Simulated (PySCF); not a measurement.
BI3, triplet, at a GFN2-xTB geometry (a higher spin typed on purpose: for a closed-shell molecule this is an excited state) (all electrons, no relativity); HF/STO-3G in PySCF.

Starting point, a job that works:

PySCF was given this input:
```python
from pyscf import gto, scf

mol = gto.M(
    atom='''
B    -0.000000   -0.000000    0.000000
I     2.060795   -0.360664   -0.617558
I    -0.765273   -0.908661    1.829487
I    -1.295521    1.269324   -1.211929
''',
    basis='sto-3g',
    charge=0,
    spin=2,
    verbose=4,
)

mf = scf.UHF(mol)
mf.kernel()
```

It converges to -20576.25313 Eh.

Edit:
```diff
 ''',
-    basis='sto-3g',
+    basis='6-31g*',
     charge=0,
```

Predict the outcome of the edited job.

6-31G* has no functions for one of the elements. The program stops before any SCF cycle: `pyscf.lib.exceptions.BasisNotFoundError: Basis set not found for I in 6-31g*`.

Edit:
```diff
     basis='sto-3g',
-    charge=0,
+    charge=1,
     spin=2,
```

What does the program do after this edit?

The charge was typed as 1. The program stops before any SCF cycle: `RuntimeError: Electron number 163 and spin 2 are not consistent`.

Edit:
```diff
     charge=0,
-    spin=2,
 )
```

What does the program do after this edit?

spin was left out for an open shell. The run ends without an error, but with the wrong result: -20576.53310 Eh against -20576.25313 Eh for the correct input (-175.7 kcal/mol). Signs: electrons (alpha, beta) 82, 82 in place of 83, 81; <S^2> 0.00 in place of 2.00.

Edit:
```diff
     spin=2,
+    max_memory=4,
 )
```

What does the program do after this edit?

max_memory was typed in GB, but PySCF reads MB. The program accepts it and gives the same energy as the correct input, -20576.25313 Eh, so here the slip does no harm.
